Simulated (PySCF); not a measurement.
## How methods differ on the ionisation energy of Am

Am [Rn] 5f7 7s2 (8S) → Am⁺ [Rn] 5f7 7s1 (9S), as a difference of total energies. Calculation: PySCF 2.14, in ANO-RCC-VTZP; the spin-free X2C one-electron Hamiltonian (Gaussian nucleus). The calculations carry no spin-orbit coupling.

| method | ionisation energy (eV) | error (eV) |
| --- | --- | --- |
| UHF | 4.785 | -1.189 |
| PW91 | 5.808 | -0.166 |
| MN15 | 6.274 | +0.300 |

Reference: 5.974 eV (measured; NIST Atomic Spectra Database, ionization energies).
